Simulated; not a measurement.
C3H8OSi can be A, `C[SiH2]CC=O`, or B, `C=COC[SiH3]`.

Computed with an electronic-structure code on PBE0-D4/def2-TZVP structures; ΔE is electronic, products minus reactants. CCSD(T)/CBS adds triple-zeta CCSD(T) − MP2 to the extrapolated MP2 energy (def2 sets, frozen cores). DFT in def2-TZVPP. B3LYP here is the variant with VWN-RPA as its local correlation; programs differ in this. One conformer a species, not always the lowest.

Q: Which is lower in electronic energy at CCSD(T)/CBS, and by how much? (An estimate is asked.)

A: Computed: A, by 31.8 kcal/mol.

Q: Give E(B) − E(A) in kcal/mol with B3LYP-D4, PBE0-D4, B2PLYP, PBE-D4, HF/def2-TZVPP, r2SCAN-D4, B3LYP. (Best estimate.)

A: the program gave: B3LYP-D4 30.7, PBE0-D4 32.2, B2PLYP 31.6, PBE-D4 31.4, HF/def2-TZVPP 31.8, r2SCAN-D4 32.2, B3LYP 30.2. None reverses the order clearly.

Q: Does the order hold for the free energy at 298.15 K (harmonic terms from PBE0-D4)? (An estimate is asked.)

A: The calculation gave: Yes: G(B) − G(A) = +32.8 kcal/mol, for one conformer each. Modes under 60 cm⁻¹, often nearly free rotors, make the harmonic entropy too high.

Largest T1 diagnostic: 0.013.

From PBE to PBE0 (25 % exact exchange), in def2-TZVPP and without D4, E(B) − E(A) moves by +0.8 kcal/mol. Leaving LDA and LC-ωPBE aside and taking each functional with its dispersion term where it has one, the values, not all of them listed here, spread over 3.1 kcal/mol, from BLYP-D4 to PBE-QIDH. LDA lies −3.2 kcal/mol from PBE without D4.

Wall-clock times of runs on species here (13 atoms): PBE-D4/def2-TZVPP single point (2 runs), 2.7 to 3.1 s each; PBE0-D4/def2-TZVPP single point (2 runs), 3.4 to 4.8 s each; B3LYP-D4/def2-TZVPP single point (2 runs), 6 s each; CCSD(T)/def2-TZVPP single point (2 runs), 3.5 to 3.9 min each. They ran on 4 threads of Arm Neoverse V1 or Arm Neoverse V2. The hosts were shared, so the times are rough. The program was a development build.
